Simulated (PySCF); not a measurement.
Species: C5H4O3.
Z-matrix (Å and degrees, GFN2-xTB geometry), rows numbered from 1:
```
O 
C   1  1.1926
C   2  1.5187  1  125.16
C   3  1.4932  2  115.63  1    -4.59
C   4  1.3268  3  107.95  2  -115.75
O   5  1.3762  4  113.30  3    -1.25
C   6  1.3463  5  109.29  4     0.38
O   7  1.1928  3  127.49  2   -58.32
H   2  1.1043  1  122.96  3  -178.81
H   3  1.0942  2  107.31  1   124.26
H   4  1.0701  3  124.40  2    61.98
H   5  1.0731  4  131.61  3   179.29
```

Closed-shell single points with PySCF (density fitting; grid level 2 and gas phase unless stated) on one GFN2-xTB geometry.

Question: Rank these settings by the HOMO energy, lowest first.
A. PBE0/pcSseg-1
B. B3LYP/6-31G, IEF-PCM methanol
C. CAM-B3LYP/pcJ-1, energy threshold 1e-06 Eh

Answer: C (-8.99 eV), A (-7.66 eV), B (-7.00 eV).

Question: Rank these settings by the HOMO–LUMO gap, lowest first.
A. CAM-B3LYP/pcJ-1, energy threshold 1e-06 Eh
B. B3LYP/6-31G, IEF-PCM methanol
C. PBE0/pcSseg-1

Answer: B (5.66 eV), C (6.29 eV), A (8.85 eV).

All figures of these runs:

```csv
settings,basis functions,SCF cycles,E (Eh),HOMO (eV),LUMO (eV),dipole (D)
PBE0/pcSseg-1,156,15,-418.0731,-7.66,-1.37,3.07
"CAM-B3LYP/pcJ-1, energy threshold 1e-06 Eh",256,9,-418.4095,-8.99,-0.14,3.18
"B3LYP/6-31G, IEF-PCM methanol",80,15,-418.4349,-7.00,-1.34,4.08
```

Cycle counts include a coarse-grid stage where the run had one. The species at its GFN2-xTB geometry (one conformer only).

Wall times with 12 atoms in the input: B3LYP/6-31G indirect spin-spin coupling, 17 s; PBE0/pcSseg-1 NMR shielding, 55 s; CAM-B3LYP/pcJ-1 NMR shielding, 92 s. They ran on one thread of AMD EPYC. The times give a sense of scale, and aren't a controlled comparison. The hosts were shared with other jobs.
